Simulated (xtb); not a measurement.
Input for xtb:
```
$ xtb mol.xyz --gfn 2 --chrg 0 --uhf 1 --json

# file mol.xyz
9

C      2.30853165    -0.06124668     0.28812267
Se     0.87768123    -0.00698904    -0.81675342
Se    -0.88278469     0.33984896     0.72117647
C     -2.06110649    -1.09588853     0.08010713
H      3.25877874     0.25226894    -0.09955231
H      2.26244548    -0.59176538     1.22136528
H     -3.00106600    -1.00031106     0.61630580
H     -2.22583607    -0.97469071    -0.98715619
H     -1.60535522    -2.05992744     0.28927526
```

Q: What does this run give for the partial charges in atom order, total energy?

A: 
The partial charges in atom order comes out as C1 -0.10, Se2 -0.05, Se3 -0.11, C4 -0.07, H5 0.06, H6 0.06, H7 0.07, H8 0.07, H9 0.07 and the total energy is -13.1229 Eh.
